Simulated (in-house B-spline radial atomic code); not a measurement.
What moves the levels of the californium ion Cf⁺ ([Rn] 5f10 7s1)? Level of theory: Dirac-Hartree-Fock, average of configuration, Fermi nucleus of rms radius 5.84348 fm; calculated with a radial B-spline atomic code at the basis-set limit.

Baseline run (computed): total energy -33059.1861 hartree, 1s1/2 at -4997.234 hartree, 7s1/2 at -11.321 eV with <r> = 3.797 bohr.

Scaling the speed of light c (a factor of 100 is close to the non-relativistic limit):

| c/c0 | ΔE (hartree) | 7s1/2 level (eV) | 7s1/2 <r> (bohr) |
| --- | --- | --- | --- |
| 0.95 | -504.23 | -11.6799 | 3.692 |
| 0.98 | -187.02 | -11.4509 | 3.758 |
| 1.02 | 170.45 | -11.2059 | 3.833 |
| 3 | 2967.1 | -9.67527 | 4.412 |
| 100 | 3243.5 | -9.55265 | 4.468 |

Changing the nucleus:

| nucleus | ΔE (eV) |
| --- | --- |
| Gaussian nucleus of rms radius 5.84348 fm | -9.36 |
| uniform spherical nucleus of rms radius 5.84348 fm | 1.87 |
| Gaussian nucleus of rms radius 0.01 fm | -910 |
| Fermi nucleus of rms radius 5.7266 fm | -24.9 |
| Fermi nucleus of rms radius 5.9604 fm | 25.1 |

A larger nucleus binds the electrons less, roughly as the density at the nucleus times the change of the nuclear <r²>. At equal rms radius the shape enters only through higher moments. A radius of 0.01 fm is nearly a point.

Problem. The nuclear charge is raised by 0.1. What does the Hellmann-Feynman theorem predict for the energy, and what is found?

Solution. dE/dZ ≈ -Σ<1/r>, which is -884.678 at the start and -886.37 at the end; their mean times 0.1 is -88.552 hartree, and the two runs differ by -88.528 hartree. The gap comes from the finite nucleus, inside which the potential is weaker than 1/r.

Cost: 12 timed runs behind this needed 1.7 to 4.1 s of wall time each (median 2.3 s), on one thread (processor not recorded).
